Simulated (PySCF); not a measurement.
Molfile (atoms numbered from 1):
```
C2H9FGeSi
     RDKit          3D

 14 13  0  0  0  0  0  0  0  0999 V2000
   -1.7633    0.9530    0.2315 C   0  0  0  0  0  0  0  0  0  0  0  0
   -1.2506   -0.8432   -0.0134 Si  0  0  0  0  0  4  0  0  0  0  0  0
    1.0159   -0.9081   -0.7478 Ge  0  0  0  0  0  4  0  0  0  0  0  0
    1.9419    0.4899    0.3104 C   0  0  0  0  0  0  0  0  0  0  0  0
    1.4378    0.4858    1.5972 F   0  0  0  0  0  0  0  0  0  0  0  0
   -1.0667    1.4365    0.9329 H   0  0  0  0  0  0  0  0  0  0  0  0
   -2.7804    1.0213    0.6463 H   0  0  0  0  0  0  0  0  0  0  0  0
   -1.7419    1.5032   -0.7215 H   0  0  0  0  0  0  0  0  0  0  0  0
   -1.3401   -1.5936    1.2773 H   0  0  0  0  0  0  0  0  0  0  0  0
   -2.1373   -1.5307   -1.0047 H   0  0  0  0  0  0  0  0  0  0  0  0
    1.6885   -2.2713   -0.4896 H   0  0  0  0  0  0  0  0  0  0  0  0
    1.1910   -0.5620   -2.2426 H   0  0  0  0  0  0  0  0  0  0  0  0
    1.7677    1.4831   -0.1372 H   0  0  0  0  0  0  0  0  0  0  0  0
    3.0302    0.3218    0.3537 H   0  0  0  0  0  0  0  0  0  0  0  0
  1  2  1  0
  2  3  1  0
  3  4  1  0
  4  5  1  0
  1  6  1  0
  1  7  1  0
  1  8  1  0
  2  9  1  0
  2 10  1  0
  3 11  1  0
  3 12  1  0
  4 13  1  0
  4 14  1  0
M  END
```

Geometry: PBE0-D3(BJ)/def2-SVP; GIAO shifts from PySCF 2.14.0 with density-fitted response routines, gas phase, non-relativistic, averaged over equivalent atoms.

At PBE0/6-31G (85 basis functions, 8.8 s wall time on 1 thread of an Arm Neoverse V2, shared host):
| atoms | δ (ppm) |
| --- | --- |
| C4 | 72.0 |
| C1 | -8.6 |
| Si2 | -53.9 |
| Ge3 | -159.3 |
| F5 | -274.2 |
| H13/H14 | 4.88 |
| H11/H12 | 4.02 |
| H9/H10 | 3.60 |
| H6/H7/H8 | 0.39 |

Chemical shifts δ = σref − σ; TMS for ¹³C (199.54 ppm) and ²⁹Si (444.75 ppm) and ¹H (32.61 ppm); ⁷³Ge (1695.73 ppm) vs GeMe4; CFCl3 for ¹⁹F (177.36 ppm), all at this level.

What do these become at PBE0/def2-SVP?

## Answers


| atoms | δ at PBE0/def2-SVP | change |
| --- | --- | --- |
| C4 | 72.4 | +0.4 |
| C1 | -8.5 | +0.1 |
| Si2 | -66.6 | -12.7 |
| Ge3 | -213.7 | -54.4 |
| F5 | -248.5 | +25.7 |
| H13/H14 | 4.71 | -0.17 |
| H11/H12 | 3.93 | -0.09 |
| H9/H10 | 4.10 | +0.50 |
| H6/H7/H8 | 0.30 | -0.09 |

References, each an isolated molecule treated in the same way: TMS for ¹³C (193.72 ppm), ²⁹Si (407.17 ppm), ¹H (31.34 ppm); ⁷³Ge (1458.15 ppm) vs GeMe4; ¹⁹F (214.64 ppm) against CFCl3.

The largest change is at Ge3 (germanium bonded to C, Si, 2 H). Cost: 137 basis functions, 14 s wall time on 1 thread of an Arm Neoverse V2, shared host.

Relativistic effects, spin–orbit coupling among them, are left out; they matter for Ge and for the light atoms bonded to it. Unscaled 19F shifts against computed CFCl3 carry errors that often reach 10 to 50 ppm.
